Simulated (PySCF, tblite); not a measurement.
C8H18N2.
Cartesian coordinates in Å at the PBE0-D3(BJ)/def2-SVP level; atoms count from 1:
```xyz
28
C8H18N2 angstrom
C      2.6176    1.2270    0.4765
C      2.2766   -0.2400    0.2740
C      1.0306   -0.4681   -0.5790
C      0.7847   -1.9462   -0.8721
N     -0.1107    0.2227    0.0079
C     -0.5278   -0.1974    1.3456
C     -2.0488   -0.1156    1.3126
C     -2.3136   -0.4306   -0.1580
N     -1.2349    0.2390   -0.8681
C     -1.5470    1.6004   -1.2513
H      3.5135    1.3517    1.1035
H      2.8129    1.7219   -0.4887
H      1.7816    1.7625    0.9489
H      3.1185   -0.7609   -0.2122
H      2.1471   -0.7386    1.2512
H      1.2011    0.0352   -1.5474
H     -0.1065   -2.0545   -1.5075
H      0.6346   -2.5323    0.0488
H      1.6413   -2.3868   -1.4055
H     -0.2149   -1.2361    1.5669
H     -0.0857    0.4465    2.1242
H     -2.5289   -0.8166    2.0103
H     -2.3958    0.8994    1.5621
H     -3.2916   -0.0859   -0.5230
H     -2.2576   -1.5203   -0.3293
H     -1.8385    2.2532   -0.4022
H     -2.3629    1.5943   -1.9907
H     -0.6636    2.0479   -1.7278
```

Jobs on this species (28 atoms, 80 electrons) with PySCF (density fitting) and tblite. Hardware of each: Arm Neoverse N1, one thread, shared host. Times come from a shared host and carry two figures at best.

```json
{"level and settings": "PBE0/pcSseg-1", "work": "shieldings, ring-centre shieldings, charges and field gradients", "basis functions": "260", "SCF cycles": "?", "wall time": "?"}
{"level and settings": "WP04/pcSseg-1", "work": "shieldings, ring-centre shieldings", "basis functions": "260", "SCF cycles": "?", "wall time": "?"}
{"level and settings": "GFN2-xTB", "work": "Hessian by finite differences", "basis functions": "–", "SCF cycles": "–", "wall time": "–"}
{"level and settings": "PBE0-D3(BJ)/def2-SVP, grid level 1", "work": "geometry optimisation from a GFN2-xTB start shaken at random", "basis functions": "230", "SCF cycles": "49", "wall time": "6.7 min"}
{"level and settings": "PBE0/pcSseg-1, IEF-PCM water", "work": "shieldings, ring-centre shieldings", "basis functions": "260", "SCF cycles": "13", "wall time": "1.8 min"}
{"level and settings": "GFN2-xTB", "work": "L-BFGS relaxation", "basis functions": "–", "SCF cycles": "–", "wall time": "–"}
{"level and settings": "PBE0/pcSseg-1, IEF-PCM acetone", "work": "shieldings, ring-centre shieldings, charges and field gradients", "basis functions": "260", "SCF cycles": "13", "wall time": "1.9 min"}
```

Q: Fill in the missing figures.

A: 
- PBE0/pcSseg-1; shieldings, ring-centre shieldings, charges and field gradients: 1.8 min, 13 SCF cycles
- WP04/pcSseg-1; shieldings, ring-centre shieldings: 1.8 min, 14 SCF cycles
